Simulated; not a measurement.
All-electron atom: the tungsten ion W2+ in [Xe] 4f14 5d4. All-electron calculation, scalar-relativistic Kohn-Sham, LDA (Slater exchange, VWN5 correlation), spin-polarised, spherical densities, finite nucleus; open shells are filled with parallel spins first (spin-orbit coupling, left out, can overturn this in heavy ions); Fermi nuclear charge, rms radius 5.3658 fm. Program: a radial shooting solver on a logarithmic mesh with Libxc functionals.

Unscreened Slater integrals over Kohn-Sham orbitals (cm^-1). They are taken over the spin-up orbitals. Empty in this configuration: 6s.

F0(5d,5d): 106570
F2(5d,5d): 54949
F4(5d,5d): 36051
F0(5d,4f): 138500
F2(5d,4f): 30844
F4(5d,4f): 14312
G1(5d,4f): 11928
G3(5d,4f): 10247
G5(5d,4f): 7945.1
F0(5d,5p): 124510
F2(5d,5p): 59231
G1(5d,5p): 69343
G3(5d,5p): 42580
F0(5d,5s): 129380
G2(5d,5s): 43070
F0(5d,6s): 82598
G2(5d,6s): 24379
F0(4f,4f): 332660
F2(4f,4f): 160250
F4(4f,4f): 100980
F6(4f,4f): 72777
F0(4f,5p): 193430
F2(4f,5p): 61646
G2(4f,5p): 27510
G4(4f,5p): 22084
F0(4f,5s): 219230
G3(4f,5s): 34792
F0(4f,6s): 94505
G3(4f,6s): 3202.4
F0(5p,5p): 157970
F2(5p,5p): 84957
F0(5p,5s): 169430
G1(5p,5s): 112570
F0(5p,6s): 88785
G1(5p,6s): 7700.3
F0(5s,5s): 184550
F0(5s,6s): 90409
G0(5s,6s): 4187.6
F0(6s,6s): 72304

Derived for the open shells (J is the average intra-shell exchange parameter used in DFT+U). 5d: Racah B = F2/49 - 5 F4/441 = 712.7 cm^-1, C = 35 F4/441 = 2861 cm^-1, C/B = 4.01, F4/F2 = 0.656, J = (F2 + F4)/14 = 6500 cm^-1.

The run behind this took 0.32 s (wall time) on one thread (processor not recorded).
